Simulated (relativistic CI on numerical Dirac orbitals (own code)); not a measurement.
## Inner-shell lines of Cf⁸³⁺

These numbers are calculated, not measured: Dirac-Coulomb-Breit CI, orbitals from a KLI potential per configuration, model QED, unscaled Slater integrals (own radial code, finite nucleus).

Configuration list (outside the closed core 1s2 2s2): 2p6.3s2.3p3, 2p5.3s2.3p3.3d, 2p5.3s2.3p3.4s, 2p5.3s2.3p3.4d, 2p6.3s.3p4, 2p5.3s.3p4.4s. Levels of other configurations are missing.

The table holds the strongest lines. The upper levels have an inner-shell vacancy. Auger decay, open to those above the ionisation limit, is not computed, and radiative decays to configurations outside the model are missing too. Absolute energies can be off by a few tenths of a per cent, so close lines can change order. LS names give the leading component, which can be well under half, for lower levels too. Brackets number the levels in order of energy.

| λ (Å) | Upper | Lower | A (s⁻¹) | gA (s⁻¹) |
| --- | --- | --- | --- | --- |
| 0.750102 | 2p5.3s2.3p3.3d 4P_5/2 [90] | 2p6.3s2.3p3 4S°_3/2 [2] | 3.59e+15 | 2.16e+16 |
| 0.749257 | 2p5.3s2.3p3.3d 2D_5/2 [37] | 2p6.3s2.3p3 2P°_3/2 [1] | 4.96e+15 | 2.98e+16 |
| 0.749123 | 2p5.3s2.3p3.3d 2D_5/2 [138] | 2p6.3s2.3p3 2P°_3/2 [8] | 5.31e+15 | 3.19e+16 |
| 0.749045 | 2p5.3s2.3p3.3d 2F_7/2 [104] | 2p6.3s2.3p3 2D°_5/2 [3] | 3.45e+15 | 2.76e+16 |
| 0.749007 | 2p5.3s2.3p3.3d 2P_3/2 [38] | 2p6.3s2.3p3 2P°_3/2 [1] | 8.15e+15 | 3.26e+16 |
| 0.748621 | 2p5.3s2.3p3.3d 2D_3/2 [113] | 2p6.3s2.3p3 2P°_1/2 [4] | 7.68e+15 | 3.07e+16 |
| 0.74841 | 2p5.3s2.3p3.3d 2D_5/2 [108] | 2p6.3s2.3p3 2D°_5/2 [3] | 6.95e+15 | 4.17e+16 |
| 0.748278 | 2p5.3s2.3p3.3d 4P_3/2 [105] | 2p6.3s2.3p3 4S°_3/2 [2] | 6.87e+15 | 2.75e+16 |
| 0.748244 | 2p5.3s2.3p3.3d 2P_3/2 [110] | 2p6.3s2.3p3 2D°_5/2 [3] | 6.32e+15 | 2.53e+16 |
| 0.748066 | 2p5.3s2.3p3.3d 2P_3/2 [140] | 2p6.3s2.3p3 2P°_3/2 [8] | 7.74e+15 | 3.10e+16 |
| 0.57577 | 2p5.3s2.3p3.3d 2F_7/2 [302] | 2p6.3s2.3p3 2D°_5/2 [3] | 4.57e+15 | 3.65e+16 |
| 0.575643 | 2p5.3s2.3p3.3d 2D_3/2 [182] | 2p6.3s2.3p3 2P°_3/2 [1] | 8.34e+15 | 3.34e+16 |
| 0.575562 | 2p5.3s2.3p3.3d 2D_5/2 [183] | 2p6.3s2.3p3 2P°_3/2 [1] | 7.23e+15 | 4.34e+16 |
| 0.575429 | 2p5.3s2.3p3.4d 2D_3/2 [300] | 2p6.3s2.3p3 4S°_3/2 [2] | 5.92e+15 | 2.37e+16 |
| 0.5754 | 2p5.3s2.3p3.4d 2D_5/2 [301] | 2p6.3s2.3p3 4S°_3/2 [2] | 3.42e+15 | 2.05e+16 |
| 0.575161 | 2p5.3s2.3p3.3d 2D_5/2 [311] | 2p6.3s2.3p3 2D°_5/2 [3] | 3.68e+15 | 2.21e+16 |
| 0.575062 | 2p5.3s2.3p3.3d 2P_3/2 [312] | 2p6.3s2.3p3 2D°_5/2 [3] | 5.03e+15 | 2.01e+16 |
| 0.57422 | 2p5.3s2.3p3.4d 2D_5/2 [415] | 2p6.3s2.3p3 2P°_3/2 [8] | 4.57e+15 | 2.74e+16 |
| 0.574158 | 2p5.3s2.3p3.4d 2P_3/2 [416] | 2p6.3s2.3p3 2P°_3/2 [8] | 5.89e+15 | 2.35e+16 |
| 0.574047 | 2p5.3s2.3p3.4d 2F_7/2 [324] | 2p6.3s2.3p3 2D°_5/2 [3] | 3.75e+15 | 3.00e+16 |

Time and hardware: the calculation behind this took 1.1 s (wall time) on one thread (processor not recorded).
